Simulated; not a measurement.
Results of a calculation; reference values are marked as such.
Fr II, configuration [Rn].

Level of theory: Dirac Kohn-Sham, Slater X-alpha with alpha = 0.667, spin-unpolarised, spherical densities, point nucleus (a radial shooting solver on a logarithmic mesh with Libxc functionals).

Energy parts (Ry):
part                    energy
total              -48614.1127
kinetic             58007.8132
electron-nucleus  -124200.3339
Hartree             18400.7433
exchange             -822.3354

Orbitals (lengths in bohr, moments of r in powers of bohr):
[
 {"orbital": "1s1/2", "occ.": "2", "eigenvalue (Ry)": "-7433.457", "<r^2>": "0.0003055", "<r>": "0.01480"},
 {"orbital": "2s1/2", "occ.": "2", "eigenvalue (Ry)": "-1358.740", "<r^2>": "0.004544", "<r>": "0.06148"},
 {"orbital": "2p1/2", "occ.": "2", "eigenvalue (Ry)": "-1307.867", "<r^2>": "0.003166", "<r>": "0.05012"},
 {"orbital": "2p3/2", "occ.": "4", "eigenvalue (Ry)": "-1094.195", "<r^2>": "0.004339", "<r>": "0.05968"},
 {"orbital": "3s1/2", "occ.": "2", "eigenvalue (Ry)": "-335.2357", "<r^2>": "0.02941", "<r>": "0.1599"},
 {"orbital": "3p1/2", "occ.": "2", "eigenvalue (Ry)": "-312.1602", "<r^2>": "0.02656", "<r>": "0.1507"},
 {"orbital": "3p3/2", "occ.": "4", "eigenvalue (Ry)": "-263.6846", "<r^2>": "0.03279", "<r>": "0.1680"},
 {"orbital": "3d3/2", "occ.": "4", "eigenvalue (Ry)": "-226.3632", "<r^2>": "0.02479", "<r>": "0.1453"},
 {"orbital": "3d5/2", "occ.": "6", "eigenvalue (Ry)": "-216.2588", "<r^2>": "0.02646", "<r>": "0.1505"},
 {"orbital": "4s1/2", "occ.": "2", "eigenvalue (Ry)": "-81.20934", "<r^2>": "0.1386", "<r>": "0.3502"},
 {"orbital": "4p1/2", "occ.": "2", "eigenvalue (Ry)": "-71.01394", "<r^2>": "0.1393", "<r>": "0.3497"},
 {"orbital": "4p3/2", "occ.": "4", "eigenvalue (Ry)": "-58.73269", "<r^2>": "0.1687", "<r>": "0.3853"},
 {"orbital": "4d3/2", "occ.": "4", "eigenvalue (Ry)": "-42.27259", "<r^2>": "0.1713", "<r>": "0.3852"},
 {"orbital": "4d5/2", "occ.": "6", "eigenvalue (Ry)": "-39.98854", "<r^2>": "0.1810", "<r>": "0.3963"},
 {"orbital": "4f5/2", "occ.": "6", "eigenvalue (Ry)": "-18.44634", "<r^2>": "0.1841", "<r>": "0.3946"},
 {"orbital": "4f7/2", "occ.": "8", "eigenvalue (Ry)": "-17.88631", "<r^2>": "0.1893", "<r>": "0.4003"},
 {"orbital": "5s1/2", "occ.": "2", "eigenvalue (Ry)": "-16.50200", "<r^2>": "0.6298", "<r>": "0.7501"},
 {"orbital": "5p1/2", "occ.": "2", "eigenvalue (Ry)": "-12.75147", "<r^2>": "0.6998", "<r>": "0.7888"},
 {"orbital": "5p3/2", "occ.": "4", "eigenvalue (Ry)": "-10.10223", "<r^2>": "0.8559", "<r>": "0.8724"},
 {"orbital": "5d3/2", "occ.": "4", "eigenvalue (Ry)": "-4.70622", "<r^2>": "1.184", "<r>": "1.018"},
 {"orbital": "5d5/2", "occ.": "6", "eigenvalue (Ry)": "-4.34011", "<r^2>": "1.263", "<r>": "1.051"},
 {"orbital": "6s1/2", "occ.": "2", "eigenvalue (Ry)": "-2.38181", "<r^2>": "3.493", "<r>": "1.764"},
 {"orbital": "6p1/2", "occ.": "2", "eigenvalue (Ry)": "-1.44708", "<r^2>": "4.765", "<r>": "2.051"},
 {"orbital": "6p3/2", "occ.": "4", "eigenvalue (Ry)": "-1.10741", "<r^2>": "6.231", "<r>": "2.344"}
]

The highest occupied level is 6p3/2 at -15.067 eV. For comparison, the ionisation energy in NIST's Atomic Spectra Database is 22 eV (semi-empirical). In exact Kohn-Sham theory the highest level is minus the ionisation energy, but local and semilocal functionals leave it too shallow, through self-interaction and a potential that decays too fast; potentials with the right tail come closer.

Cost: the run behind this took 0.24 s on one thread (processor not recorded).
